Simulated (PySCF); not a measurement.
## Electric field gradients and quadrupole coupling constants

C₇H₉FO₂.
Cartesian coordinates in Å at the PBE0-D3(BJ)/def2-SVP level; atoms count from 1:
```
atom  x, y, z in Å
C1    -1.7810    1.8377    0.9074
C2    -1.3825    0.3759    0.6709
C3    -1.6628   -0.0556   -0.7421
C4    -0.7050   -0.4273   -1.5915
O5     0.6207   -0.4922   -1.2726
C6     0.9458   -0.2287    0.0224
O7     2.2646   -0.3442    0.2283
C8     2.9013   -1.4453   -0.3539
F9     4.0185   -1.6717    0.3588
C10    0.0705    0.1227    0.9692
H11   -1.5812    2.1336    1.9491
H12   -1.2073    2.5049    0.2464
H13   -2.8537    1.9939    0.7106
H14   -1.9986   -0.2407    1.3545
H15   -2.6916   -0.0402   -1.1099
H16   -0.8750   -0.7217   -2.6278
H17    3.1814   -1.2235   -1.3979
H18    2.2470   -2.3349   -0.3090
H19    0.4609    0.2758    1.9763
```

Field gradients from the PBE0/pcSseg-1 density (PySCF, non-relativistic), principal values in atomic units, ordered |Vxx| ≤ |Vyy| ≤ |Vzz|:

```json
{"atom": "O5", "Vxx": "-0.3586", "Vyy": "-1.3653", "Vzz": "1.7239"}
{"atom": "O7", "Vxx": "-0.1293", "Vyy": "-1.8042", "Vzz": "1.9336"}
```

**Question.** Find the asymmetry η = (Vxx − Vyy)/Vzz and the couplings χ = eQV/h (234.96 MHz × Q in barn × V in au), with Q(17O) = −0.0256 b.

**Answer.** 
```json
{"atom": "O5", "environment": "cyclic ether oxygen", "nucleus": "17O", "η": "0.58", "χzz (MHz)": "-10.37", "χxx (MHz)": "2.16", "χyy (MHz)": "8.21"}
{"atom": "O7", "environment": "ether oxygen", "nucleus": "17O", "η": "0.87", "χzz (MHz)": "-11.63", "χxx (MHz)": "0.78", "χyy (MHz)": "10.85"}
```

**Question.** What is Vzz at O5 in SI units (1 au = 9.71736 × 10²¹ V/m²)?

**Answer.** 1.7239 au = 16.752 × 10²¹ V/m².

**Question.** And the gradient at the other heavy atoms, for which no coupling is worked out here?

**Answer.** 
| atom | environment | Vzz (au) | η |
| --- | --- | --- | --- |
| C1 | methyl carbon | 0.062 | 0.36 |
| C2 | allylic carbon | -0.060 | 0.59 |
| C3 | alkene CH carbon | 0.196 | 0.51 |
| C4 | vinylic carbon bearing oxygen | -0.378 | 0.56 |
| C6 | vinylic carbon bearing oxygen | 0.311 | 0.65 |
| C8 | sp3 C–F carbon | -0.490 | 0.73 |
| F9 | alkyl fluorine | 3.046 | 0.12 |
| C10 | alkene CH carbon | 0.067 | 0.47 |

**Question.** What couplings would deuterons (Q(2H) = 0.00286 b) have in place of the hydrogens, at this geometry?

**Answer.** 
| atom | bonded to | bond length (Å) | Vzz (au) | η | χzz (kHz) |
| --- | --- | --- | --- | --- | --- |
| H11 | C1 | 1.101 | 0.2913 | 0.03 | 196 |
| H12 | C1 | 1.101 | 0.2903 | 0.02 | 195 |
| H13 | C1 | 1.102 | 0.2908 | 0.03 | 195 |
| H14 | C2 | 1.108 | 0.2737 | 0.02 | 184 |
| H15 | C3 | 1.093 | 0.3064 | 0.09 | 206 |
| H16 | C4 | 1.091 | 0.3023 | 0.11 | 203 |
| H17 | C8 | 1.104 | 0.2646 | 0.05 | 178 |
| H18 | C8 | 1.105 | 0.2600 | 0.07 | 175 |
| H19 | C10 | 1.091 | 0.3102 | 0.10 | 208 |

Isolated species at its PBE0-D3(BJ)/def2-SVP geometry (one conformer only). The basis is small and wasn't made for field gradients, so the couplings can be 20 % off.

The PBE0/pcSseg-1 NMR shielding run behind this (19 atoms in its input) took 38 s of wall time on one thread (processor not recorded).
